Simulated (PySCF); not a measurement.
## C2H9FSi2: core ionisation energies

C2H9FSi2.
Geometry (GFN2-xTB, Å), atoms numbered from 1 in this order:
```xyz
14
C2H9FSi2 angstrom
F     -0.7633    1.7558   -0.1616
C     -1.6926    0.7440   -0.2928
C     -1.0265   -0.5348   -0.7551
Si     0.3714   -1.0889    0.4333
Si     2.1010    0.4456    0.4642
H     -2.4418    1.1099   -1.0046
H     -2.1536    0.6210    0.6928
H     -1.7991   -1.2986   -0.8362
H     -0.6247   -0.3796   -1.7575
H      0.7421   -2.4318   -0.0395
H     -0.2871   -1.3025    1.7329
H      3.3504   -0.2146    0.8629
H      2.3402    1.0314   -0.8573
H      1.8827    1.5427    1.4069
```

Theory: delta-SCF UKS SCAN, pcX-2 on the ionised atom, pcseg-1 elsewhere, spin-free X2C (PySCF). Each binding energy is the total energy of the core-ionised species, with the hole localised on one atom, minus that of the ground state; both are solved self-consistently, so orbital relaxation is included.

Q: Give the core binding energies atom by atom.

A: 
```json
{"atom(s)": "F1", "environment": "alkyl fluorine", "level": "F 1s", "binding energy (eV)": "692.32", "2p1/2 (eV)": "–", "above the level's lowest (eV)": "0.00", "count": "1"}
{"atom(s)": "C2", "environment": "sp3 C–F carbon", "level": "C 1s", "binding energy (eV)": "293.08", "2p1/2 (eV)": "–", "above the level's lowest (eV)": "+2.71", "count": "1"}
{"atom(s)": "C3", "environment": "sp3 carbon bound to silicon", "level": "C 1s", "binding energy (eV)": "290.37", "2p1/2 (eV)": "–", "above the level's lowest (eV)": "0.00", "count": "1"}
{"atom(s)": "Si4", "environment": "SiH2 silicon", "level": "Si 2p3/2", "binding energy (eV)": "106.30", "2p1/2 (eV)": "106.92", "above the level's lowest (eV)": "0.00", "count": "1"}
{"atom(s)": "Si4", "environment": "SiH2 silicon", "level": "Si 1s", "binding energy (eV)": "1846.00", "2p1/2 (eV)": "–", "above the level's lowest (eV)": "+0.03", "count": "1"}
{"atom(s)": "Si5", "environment": "SiH3 silicon", "level": "Si 2p3/2", "binding energy (eV)": "106.31", "2p1/2 (eV)": "106.93", "above the level's lowest (eV)": "+0.01", "count": "1"}
{"atom(s)": "Si5", "environment": "SiH3 silicon", "level": "Si 1s", "binding energy (eV)": "1845.97", "2p1/2 (eV)": "–", "above the level's lowest (eV)": "0.00", "count": "1"}
```

The listed C 1s values span 2.71 eV, from C3 (bonded to C, 2 H and Si) to C2 (bonded to F, C and 2 H).

The 2 Si 1s values lie within 0.03 eV of each other; Gaussian lines of 0.5 eV full width would blend them into one maximum.

The 2 Si 2p3/2 values lie within 0.01 eV of each other.

Q: Which photon energy gives electrons from Si 2p3/2 of Si4 a kinetic energy of 100 eV, and what is their de Broglie wavelength?

A: hν = 106.30 + 100 = 206.30 eV, recoil neglected; λ = 12.264 Å/√(E/eV) = 1.23 Å.

Q: Give the binding energy of Si 2p3/2 of Si4 in hartree and in kJ/mol.

A: 106.30 eV = 3.9065 Eh = 10256 kJ/mol.

The 2p values aren't plain energy differences: one relaxed spin-free 2p hole is combined with a matrix within the shell (ground-state 2p orbital-energy differences and spin–orbit coupling). 2p3/2, the mean of its two sublevels, lies a third of the splitting below the shell's mean and 2p1/2 two thirds above it; the statistical areas are 2:1. 2p1/2 minus 2p3/2 (ligand field included): Si 0.62 eV. Isolated species at its GFN2-xTB geometry (one conformer only).

Cost: the PySCF run behind this (14 atoms in its input) took 59 s of wall time on one thread of Arm Neoverse V1, with a peak memory of 0.48 GiB. The host was shared with other jobs, which can slow a run.
